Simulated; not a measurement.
Reactions of CH6BFGeS (`BC[S][GeH2][F]`).

Gas-phase electronic energies from the program, PBE0-D4/def2-TZVP geometries. CCSD(T)/CBS adds triple-zeta CCSD(T) − MP2 to the extrapolated MP2 energy (def2 sets, frozen cores). This one scheme is used for every species, atoms too. Functionals use def2-TZVPP. Open shells (•) are unrestricted, without spin–orbit coupling. Spin–orbit coupling would lower the free atoms: a little for B, C, F, S; clearly for Ge. For Br, Ge outer-core shells are correlated without core-valence functions, so the limit isn't a true one: a few kJ/mol of doubt a bond, and 10 to 20 or more in all where bonds break to atoms. Scalar relativity is left out up to krypton. One conformer a species, not always the lowest.

```tsv
reaction	CCSD/CBS(def2) (kJ/mol)	ωB97M-V (kJ/mol)	r2SCAN-D4 (kJ/mol)
`BC[S][GeH2][F]` + H₂O → `[OH][GeH2][F]` + `BCS`	17	14	17
`BC[S][GeH2][F]` + `BF` → `F[BH][GeH2][F]` + `BCS`	77	77	77
`BC[S][GeH2][F]` → `[F][GeH]` + `BCS`	169	162	186
`BC[S][GeH2][F]` → B• + C• + F• + Ge• + 6 H• + S•	3633	3692	3708
`BC[S][GeH2][F]` + CH₄ → `[CH3][GeH2][F]` + `BCS`	64	66	72
`BC[S][GeH2][F]` + HBr → `[F][GeH2][Br]` + `BCS`	-26	-28	-25
`BC[S][GeH2][F]` + H–F → `[F][GeH2][F]` + `BCS`	-9	-15	-14
`BC[S][GeH2][F]` + CH₃NH₂ → `C[NH][GeH2][F]` + `BCS`	31	33	38
`BC[S][GeH2][F]` + HCl → `BCCl` + `[F][GeH2][SH]`	17	14	15
`BC[S][GeH2][F]` + `FCS` → `BCSCF` + `[F][GeH2][SH]`	-11	-12	-12
```

Q: Give the CCSD(T)/CBS values in the same order. (Best estimate.)

A: The calculation gave: 20, 79, 173, 3684, 66, -23, -5, 32, 18, -10 kJ/mol.

Largest T1 diagnostic: 0.014, for `[F][GeH]`.

Wall-clock times of runs on species here (2 to 11 atoms): PBE0-D4/def2-TZVPP single point (20 runs), 0.15 to 3.9 s each; PBE0-D4/def2-TZVP vibrational analysis (18 runs), 0.8 s to 1.9 min each. They ran on 2 to 4 threads of various AMD EPYC and Arm Neoverse processors (where recorded). Some hosts were shared with other jobs. The program was a development build.
